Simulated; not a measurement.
Reactions of AlBF2H2O (`O[B](F)[AlH][F]`).

Program: an electronic-structure code. Geometries: PBE0-D4/def2-TZVP. ΔE: electronic, gas phase. CCSD(T)/CBS is the MP2 limit (def2-TZVPP, def2-QZVPP) plus CCSD(T) − MP2 in def2-TZVPP, frozen cores. This one scheme is used for every species. For Br outer-core shells are correlated without core-valence functions, which leaves a few kJ/mol of doubt a bond. Scalar relativity is left out up to krypton. One conformer a species, not always the lowest.

Q: Order these by ΔE at CCSD(T)/CBS, lowest first. (Best estimate.)
A. `O[B](F)[AlH][F]` + HBr → `[F][AlH][Br]` + `OBF`
B. `O[B](F)[AlH][F]` + `N=C=O` → `O=C=[N][AlH][F]` + `OBF`
C. `O[B](F)[AlH][F]` + `[SiH3]Br` → `OB(F)[SiH2]Br` + `[F][AlH2]`
D. `O[B](F)[AlH][F]` + H–F → `[F][AlH][F]` + `OBF`
E. `O[B](F)[AlH][F]` + CH₃SH → `CSB(O)F` + `[F][AlH2]`
F. `O[B](F)[AlH][F]` + `FC[SiH3]` → `[F][AlH][CH](F)[SiH3]` + `OBF`

A: D (-2.30 eV), A (-2.07 eV), B (-1.89 eV), E (-0.95 eV), F (-0.27 eV), C (-0.15 eV).

Largest T1 diagnostic: 0.018, for `N=C=O`.

Wall times of runs on species here: PBE0-D4/def2-TZVP vibrational analysis (14 runs), 1.2 s to 3 min each. They ran on 2 to 4 threads of various AMD EPYC, Arm Neoverse and Intel Xeon processors (where recorded). Some shared hosts; development build.
